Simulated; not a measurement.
A set of 12 reactions (ligand exchange), with CCSD(T)/CBS values in kJ/mol:

| reaction | ΔE |
| --- | --- |
| `C[SiH](O)O[SiH2]O` + `N[Si](O)(Cl)Cl` → `O[SiH2]N[Si](O)(Cl)Cl` + `C[SiH](O)O` | 52.8 |
| `C#[C][GeH2][SiH3]` + `[OH][GeH]([F])[SH]` → `[OH][GeH]([F])[S][SiH3]` + `C#[C][GeH3]` | -44.3 |
| `N=C([SiH3])[SeH]` + `OB(O)[SiH3]` → `OB([SiH3])O[SiH3]` + `N=C[SeH]` | -102.1 |
| `[SiH3]/N=[CH]\[SnH3]` + `NC(N)O` → `NC(O)N[SiH3]` + `N=[CH][SnH3]` | -12.3 |
| `N[SiH2][NH][InH2]` + `CCO` → `CCO[SiH2]N` + `[NH2][InH2]` | -9.5 |
| `[F][Ti]([F])([F])[I]` + H–F → `[F][Ti]([F])([F])[F]` + HI | -22.8 |
| `F[SiH2][CH2][GeH3]` + `CO[SiH](O)F` → `CO[SiH](F)[O][GeH3]` + `C[SiH2]F` | -46.1 |
| `[SH][In]([Cl])[Cl]` + `[SiH3]N[SiH3]` → `[SiH3][N]([SiH3])[In]([Cl])[Cl]` + H₂S | 56.1 |
| `B[SiH2]B[SiH2]C` + `[NH2][ZnH]` → `C[SiH2][NH][ZnH]` + `B[SiH2]B` | -76.5 |
| `[GeH3]/[N]=C1\O[SiH2]1` + `OCBCl` → `ClBC[O][GeH3]` + `N=C1O[SiH2]1` | -0.2 |
| `FBOCF` + NH₃ → `NBOCF` + H–F | 25.4 |
| `CB[Si](F)(F)F` + HCl → `F[Si](F)(F)BCl` + CH₄ | -89.0 |

Gas-phase electronic energies from the program, PBE0-D4/def2-TZVP geometries. CCSD(T)/CBS adds triple-zeta CCSD(T) − MP2 to the extrapolated MP2 energy (def2 sets, frozen cores). This one scheme is used for every species. Double bonds are as drawn, so ΔE can hold a change between cis and trans. DFT in def2-TZVPP. Elements past krypton have def2 core potentials. For Ge, I, In, Se, Sn, Ti outer-core shells are correlated without core-valence functions, which leaves a few kJ/mol of doubt a bond. Scalar relativity is left out up to krypton. Each species was taken in one conformer, which may not be the lowest. Close contacts that the SMILES don't draw, and that count in the energies: In···N 2.39 Å in `N[SiH2][NH][InH2]`.

Task: Give the mean, mean absolute and largest difference (level minus CCSD(T)/CBS, kJ/mol) for: PBE-D4, r2SCAN-D4, PBE0-D4, ωB97X-V, PBE, PBE0, HF/def2-TZVPP, MP2/def2-TZVPP, SCS-MP2/def2-TZVPP, CCSD/def2-TZVPP, CCSD(T)/def2-TZVPP, HF/def2-QZVPP, SCS-MP2/def2-QZVPP, CCSD/CBS(def2). (An estimate is asked.)

Result: Computed: 
| level | mean | mean absolute | largest |
| --- | --- | --- | --- |
| PBE-D4 | 3.8 | 8.0 | 21.2 |
| r2SCAN-D4 | 0.5 | 4.9 | 14.6 |
| PBE0-D4 | 2.6 | 5.1 | 16.1 |
| ωB97X-V | -2.8 | 5.8 | -23.7 |
| PBE | 4.1 | 9.0 | 22.4 |
| PBE0 | 2.9 | 5.9 | 23.4 |
| HF/def2-TZVPP | -7.0 | 16.6 | -26.9 |
| MP2/def2-TZVPP | -1.3 | 2.9 | -8.7 |
| SCS-MP2/def2-TZVPP | -3.5 | 4.7 | -11.3 |
| CCSD/def2-TZVPP | -2.6 | 5.2 | -17.3 |
| CCSD(T)/def2-TZVPP | -1.4 | 2.5 | -8.0 |
| HF/def2-QZVPP | -7.5 | 17.1 | -27.4 |
| SCS-MP2/def2-QZVPP | -2.9 | 3.9 | -10.7 |
| CCSD/CBS(def2) | -1.2 | 2.9 | -9.3 |

The largest T1 diagnostic in the set is 0.023, for `[F][Ti]([F])([F])[F]` (customary mark 0.02).

CCSD(T)/CBS is a level of theory with its own doubt, and the functionals carry their triple-zeta basis error, so these figures describe this set and don't rank the functionals.

Wall-clock times of runs on species here (2 to 15 atoms): PBE-D4/def2-TZVPP single point (47 runs), 0.2 to 4.8 s each on 2 to 4 threads, plus one NVIDIA H100 GPU for 4 of the runs; r2SCAN-D4/def2-TZVPP single point (47 runs), 0.45 to 9 s each on 2 to 4 threads, plus one NVIDIA H100 GPU for 4 of the runs; CCSD(T)/def2-QZVPP single point (8 runs), 0.75 to 26 s each on 2 threads, plus one NVIDIA H100 GPU for 2 of the runs; MP2/def2-QZVPP single point (37 runs), 4.4 to 46 s each on 2 to 4 threads, plus one NVIDIA H100 GPU for 4 of the runs; PBE0-D4/def2-TZVP relaxation (47 runs), 0.6 s to 2.1 min each on 2 to 4 threads, plus one NVIDIA H100 GPU for 5 of the runs; PBE0-D4/def2-TZVP vibrational analysis (35 runs), 1.2 s to 4.5 min each on 2 to 4 threads, plus one NVIDIA H100 GPU for 2 of the runs. They ran on various AMD EPYC, Arm Neoverse and Intel Xeon processors (where recorded). Some hosts and some GPUs were shared, and the program was a development build.
